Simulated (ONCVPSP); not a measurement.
Cutoff test, Pa, ONCV

```
Element                 : protactinium (Pa)
Generator               : ONCVPSP 4.0.1
Type                    : optimised norm-conserving Vanderbilt (ONCV)
Functional              : PBE
Relativity              : scalar-relativistic
Frozen core             : [Rn]
Valence charge          : 5
Reference configuration : 5f2 6d2 7s1
Partial waves           : 7s: rc 3.50 bohr, ncon 4, nbas 9, qcut 1.5 1/bohr, 1 projector; p scattering state at 0.04 Ha: rc 3.70 bohr, ncon 3, nbas 7, qcut 2.4 1/bohr, 2 projectors, debl 1.6 Ha; 6d: rc 3.55 bohr, ncon 4, nbas 9, qcut 4.4 1/bohr, 3 projectors, debl 2.7 Ha; 5f: rc 2.10 bohr, ncon 4, nbas 8, qcut 8.6 1/bohr, 2 projectors, debl 2.4 Ha
Local potential         : polynomial inside 1.35 bohr (lpopt 5, dvloc0 0 Ha)
Core correction         : Teter function, fcfact 3.25, rcfact 1.7
```

In the p channel the program set the typed energies aside and used 0.050, 1.650 Ha.

**Question.** For each optimised wave give the share of its norm inside rc, the residual kinetic energy above qcut (Ha) and the cutoffs (Ha) for errors of 10, 1, 0.1 and 0.01 mHa per electron.

**Answer.**

```json
{"wave": "7s", "norm inside rc": "0.340", "residual KE": "4.3e-03", "10 mHa": "0.8", "1 mHa": "2.9", "0.1 mHa": "16.1", "0.01 mHa": "19.6"}
{"wave": "p projector 1", "norm inside rc": "0.278", "residual KE": "1.1e-04", "10 mHa": "0.6", "1 mHa": "1.5", "0.1 mHa": "3.0", "0.01 mHa": "15.9"}
{"wave": "p projector 2", "norm inside rc": "0.230", "residual KE": "2.2e-02", "10 mHa": "3.7", "1 mHa": "14.2", "0.1 mHa": "26.4", "0.01 mHa": "59.2"}
{"wave": "6d", "norm inside rc": "0.606", "residual KE": "2.4e-09", "10 mHa": "3.2", "1 mHa": "4.6", "0.1 mHa": "5.8", "0.01 mHa": "6.8"}
{"wave": "d projector 2", "norm inside rc": "0.166", "residual KE": "3.5e-06", "10 mHa": "5.1", "1 mHa": "6.5", "0.1 mHa": "8.3", "0.01 mHa": "9.5"}
{"wave": "d projector 3", "norm inside rc": "0.141", "residual KE": "6.7e-04", "10 mHa": "7.6", "1 mHa": "9.1", "0.1 mHa": "11.7", "0.01 mHa": "36.3"}
{"wave": "5f", "norm inside rc": "0.780", "residual KE": "1.3e-06", "10 mHa": "23.4", "1 mHa": "27.8", "0.1 mHa": "31.2", "0.01 mHa": "34.1"}
{"wave": "f projector 2", "norm inside rc": "0.206", "residual KE": "1.1e-05", "10 mHa": "25.6", "1 mHa": "30.3", "0.1 mHa": "33.9", "0.01 mHa": "39.0"}
```

The occupied waves need 28 Ha and 31 Ha for 1 and 0.1 mHa. Note: ghosts flagged at negative energy: s at -263.4 eV, s at -48.5 eV, p at -132.3 eV (a further GHOST(-) flag falls on a real empty level of the atom); GHOST(+) flagged for p at 37.6 eV, d at 172.6 eV. A true bound ghost makes a file unfit for plane-wave use. 2 of 4 tests not solved or not reliable.

Run time: the ONCVPSP run behind this took 5.5 s on one thread (processor not recorded).
